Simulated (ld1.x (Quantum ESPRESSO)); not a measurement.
## Which change was made? (Pu, TM semilocal)

```
Element                 : plutonium (Pu)
Generator               : ld1.x (Quantum ESPRESSO) 7.5
Type                    : norm-conserving Troullier–Martins (semilocal form)
Functional              : LDA (PZ)
Relativity              : scalar-relativistic
Frozen core             : [Xe] 4f14 5d10
Valence charge          : 16
Reference configuration : 5f6 6s2 6p6 6d0 7s2 7p0
Partial waves           : 6s (bound): rc 1.40 bohr; 6d (bound, empty): rc 4.15 bohr; 5f (bound): rc 1.00 bohr; 6p (bound): rc 2.05 bohr
Local potential         : the p channel
Core correction         : none
```

Occupied shells without a wave of their own: 7s. They enter only through the test configuration that unscreens the potential.

Cutoffs, loose and tight: the cutoffs (Ry, on a coarse ladder) from which the occupation-weighted sum of valence levels, in a spherical-Bessel basis at the reference potential, stays within 10 and 1 mRy of its value at 400 Ry. They do not see the model core or the augmentation charge, which bear on the density cutoff. Test errors are all-electron minus pseudo excitation energies from the reference, over the configurations 5f6 6s2 6p6 6d0 7s1 7p0; 5f6 6s2 6p6 6d0 7s0 7p0; 5f5 6s2 6p6 6d0 7s0 7p0; 5f6 6s2 6p6 6d0 7s1.5 7p0; 5f6 6s2 6p6 6d0 7s1 7p1; 5f5 6s2 6p6 6d0 7s2 7p0; 5f5 6s2 6p6 6d1 7s1 7p0 (two spin-polarised tests are not counted in the largest error); variants that change the core or the reference have their own tests. The largest error is taken over the tests solved by every variant that gives reliable tests at all, those not shown here included: 5f5 6s2 6p6 6d0 7s0 7p0; 5f5 6s2 6p6 6d0 7s2 7p0; 5f5 6s2 6p6 6d1 7s1 7p0; 5f6 6s2 6p6 6d0 7s0 7p0; 5f6 6s2 6p6 6d0 7s1 7p0; 5f6 6s2 6p6 6d0 7s1.5 7p0.

The base gives: outcome: generated; cutoff, loose: 180 Ry; cutoff, tight: 230 Ry; bound ghosts: none; largest test error (meV): -266.

(1) After one change the result is: outcome: generated; cutoff, loose: 120 Ry; cutoff, tight: 140 Ry; bound ghosts: none; largest test error (meV): -272. Which change was it?
A. wave 5f (bound): rc 1.00 bohr becomes 5f (bound): rc 1.16 bohr
B. wave 5f (bound): rc 1.00 bohr becomes 5f (bound): rc 0.94 bohr
C. wave 5f (bound): rc 1.00 bohr becomes 5f (bound): rc 1.38 bohr

## Answers

(1) C. The others give: wave 5f (bound): rc 1.00 bohr becomes 5f (bound): rc 0.94 bohr → outcome: generated; cutoff, loose: 230 Ry; cutoff, tight: 260 Ry; bound ghosts: none; largest test error (meV): -262 | wave 5f (bound): rc 1.00 bohr becomes 5f (bound): rc 1.16 bohr → outcome: generated; cutoff, loose: 140 Ry; cutoff, tight: 180 Ry; bound ghosts: none; largest test error (meV): -270.

Time and hardware: 4 timed runs behind this took 9 to 12 s of wall time each, on one thread (processor not recorded).
